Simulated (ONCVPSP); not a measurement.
**Building the ONCV potential for Cu (PBE, scalar-relativistic).**

```json
{
 "Element": "Cu (Z = 29)",
 "Generator": "ONCVPSP 4.0.1",
 "Type": "optimised norm-conserving Vanderbilt (ONCV)",
 "Functional": "PBE",
 "Relativity": "scalar-relativistic",
 "Frozen core": "[Ne]",
 "Valence charge": "19",
 "Reference configuration": "3s2 3p6 3d10 4s1",
 "Partial waves": "3s+4s: rc 1.25 bohr, ncon 4, nbas 9, qcut 10.3 1/bohr, 2 projectors; 3p: rc 0.90 bohr, ncon 3, nbas 6, qcut 12.2 1/bohr, 1 projector; 3d: rc 1.30 bohr, ncon 3, nbas 8, qcut 9.8 1/bohr, 2 projectors, debl 0.7 Ha; f scattering state at 0.42 Ha: rc 1.10 bohr, ncon 3, nbas 6, qcut 9.6 1/bohr, 1 projector",
 "Local potential": "polynomial inside 0.80 bohr (lpopt 5, dvloc0 -1 Ha)",
 "Core correction": "polynomial model core, fcfact 0.7"
}
```

(1) Estimate the cutoffs (Ha) at which the residual kinetic energy of the hardest occupied pseudo-wave falls to 1 and 0.1 mHa per electron.

(2) Does the potential have ghost states?

Results:

(1) 44 Ha and 113 Ha.

(2) No bound ghost flagged; no localised positive-energy state flagged.

Its largest configuration-test error is +5.6 meV (3s2 3p6 3d10 4s0). 2 of 4 tests not solved or not reliable.

Cost: the ONCVPSP run behind this took 2.3 s of wall time on one thread (processor not recorded).
